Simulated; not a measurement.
## Match the barriers

Saddle point of C2H4BrF, closed shell (C₂H₄BrF (CC(F)Br) → C₂H₃F (C=CF) + HBr; bonds formed: Br1–H8; bonds broken: Br1–C2, C5–H8), PBE0-D4/def2-TZVP structure:

```xyz
8
angstrom
Br -1.6979 -1.1631 1.3188
C -0.1749 -0.0062 -0.7905
H -0.2827 -0.9918 -1.2298
F -0.9729 0.8766 -1.2804
C 0.7231 0.3337 0.2197
H 0.8565 1.3924 0.4147
H 1.5997 -0.3034 0.2924
H -0.0508 -0.1380 1.0552
```

Computed with an electronic-structure code (basis: def2-TZVPP, with def2-QZVPP for the basis limit); correlated methods freeze the cores. Filled d shells of the heavier atoms are correlated. The def2 sets are not built for correlating such inner shells, so the correlated values are less sure here. Extrapolation: Hartree–Fock as exp(−7.88 √X), correlation as X^−2.97. Four methods, as single points on the PBE0-D4 structures, gave these electronic barriers from the start structure: 1.996, 2.265, 2.529, 2.607 eV.

(1) The methods were, in alphabetical order, HF, MP2, PBE-D4, PBE0-D4. Which gave which? (A judgement: the text doesn't fix the answer.)

T1 diagnostic: at most 0.022.

Answers

(1) By the calculation: PBE-D4 1.996; PBE0-D4 2.265; HF 2.529; MP2 2.607 eV. For comparison, CCSD(T) at an estimated basis limit (MP2 extrapolated from triple and quadruple zeta, plus CCSD(T) − MP2 in triple zeta) gives 2.489 eV.

For scale, one of the runs: CCSD(T)/def2-TZVPP, 197 basis functions, launched by `dft run in.yaml --threads 4 --pin off --events-out ev --progress --plain --max-ram 9574MiB`. Hardware: 4 CPU threads of an Arm Neoverse V2, shared host. Wall time 75 s; peak host memory 2.6 GiB.
